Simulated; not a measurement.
Geometry (Å), basis STO-3G:
```xyz
2

Se     0.00000     0.00000    -0.04224
H      0.00000     0.00000     1.43607
```

Output of a run of the program:

```
WARN dft: RAYON_NUM_THREADS=1 ignored (pool sized by the plan → 1); use --threads N
Functional definition: PBE0
integrals: 0.00 GiB planned
186 factors; integrals over basis functions are off by at most 9.8e-6 eV
mean field: 0.05 GiB planned
mean field evaluation 1: about -64629.7449 eV, gradient 7.2e0 eV
mean field evaluation 2: about -64629.9455 eV, gradient 3.8e0 eV
mean field evaluation 4: about -64630.0219 eV, gradient 2.2e-2 eV
mean field evaluation 8: about -64630.0184 eV, gradient 4.0e-5 eV
mean field -64630.01844072 eV, -2375.1093698965 hartree, gradient 4.0e-5 eV, S^2 0.000000; 0 other end points of the search recorded, 0 dependent functions left out
reference -64630.01845020 eV, -2375.1093702450 hartree; 18, 18 occupied and 1, 1 virtual orbitals, 186 factors
Total energy: -64630.01845020 eV, -2375.1093702450 hartree
```

Problem. Write an input that produces this run.

Solution. This is not unique; one that fits is 
Input:
```yaml
crystal:
  periodic: [false, false, false]
  atoms:
    - {symbol: Se, position_ang: [-0.00000000, -0.00000000, -0.04223725]}
    - {symbol: H, position_ang: [0.00000000, 0.00000000, 1.43606647]}
basis:
  gaussian:
    orbitals: STO-3G
hamiltonian:
  xc: {name: PBE0}
total_charge: -1
```
